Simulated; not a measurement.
Problem. Species: neutral meitnerium. Configuration: [Rn] 5f14 6d6.75 7s2 6f0.25 (fractional occupations, a model configuration). Calculated with a radial shooting solver on a logarithmic mesh with Libxc functionals: scalar-relativistic Kohn-Sham, LDA (Slater exchange, Perdew-Wang correlation), spin-polarised, spherical densities, finite nucleus; open shells are filled with parallel spins first (spin-orbit coupling, left out, can overturn this in heavy ions); Fermi nuclear charge, rms radius 6.02 fm (estimated from 0.836 A^(1/3) + 0.57 fm). Some entries of the table are withheld. Estimate them.

orbital,occ.,eigenvalue (eV),<r^2> (bohr^2),<1/r> (bohr^-1)
1s up,1,-178344.4,0.0001550,174.3
1s down,1,-178344.4,0.0001550,174.3
2s up,1,-35820.01,0.002262,41.18
2s down,1,-35819.92,0.002262,41.18
2p up,3,-27451.35,0.002287,30.21
2p down,3,-27451.27,0.002287,30.21
3s up,1,-9522.564,0.01466,14.78
3s down,1,-9522.520,0.01466,14.78
3p up,3,-7280.260,0.01722,11.80
3p down,3,-7280.215,0.01722,11.80
3d up,5,-5834.553,0.01464,10.68
3d down,5,-5834.486,0.01464,10.68
4s up,1,-2672.526,0.06564,6.476
4s down,1,-2672.447,0.06564,6.476
4p up,3,-1945.919,0.08182,5.343
4p down,3,-1945.843,0.08182,5.343
4d up,5,-1395.736,0.08822,4.791
4d down,5,-1395.649,0.08821,4.791
4f up,7,-872.6816,0.08043,4.439
4f down,7,-872.5991,0.08043,4.439
5s up,1,-671.3822,0.2558,3.060
5s down,1,-671.2135,0.2558,3.060
5p up,3,-430.8691,0.3404,2.525
5p down,3,-430.7077,0.3404,2.525
5d up,5,-233.3268,0.4430,2.146
5d down,5,-233.1449,0.4426,2.147
6s up,1,-114.9252,1.114,1.357
6s down,1,-114.1694,1.108,1.362
6p up,3,-53.6592,1.781,(1)
5f up,7,-52.4442,0.7077,1.678
6p down,3,-52.3638,1.767,(2)
5f down,7,-52.0688,0.7019,1.682
7s up,1,(3),7.694,0.4851
7s down,1,(4),8.170,0.4710
6d up,5,-8.8047,4.399,0.6679
6d down,1.75,-7.2752,4.646,0.6590
6f up,0.25,-0.1872,1607,0.02699
6f down,0,-0.1703,1630,0.02684

Solution. 
(1) 6p up <1/r> (bohr^-1): 1.039
(2) 6p down <1/r> (bohr^-1): 1.045
(3) 7s up eigenvalue (eV): -10.6235
(4) 7s down eigenvalue (eV): -9.4652

Run time: the run behind this took 0.49 s (wall time) on one thread of Arm Neoverse V2. The host was shared with other jobs.
